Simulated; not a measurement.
Input:

Input:
```yaml
crystal:
  periodic: [false, false, false]
  atoms:
    - {symbol: Ag, position_ang: [-0.00000000, -0.00000000, -0.03373082]}
    - {symbol: H, position_ang: [0.00000000, 0.00000000, 1.58534856]}
basis:
  gaussian:
    orbitals: def2-TZVP
hamiltonian:
  xc: {name: PBE0}
relax: {f_tol: 0.003, max_steps: 100}
```

Q: What final total energy does it print?

A: -147.55026 Eh (PBE0/def2-TZVP). The basis has 46 functions.
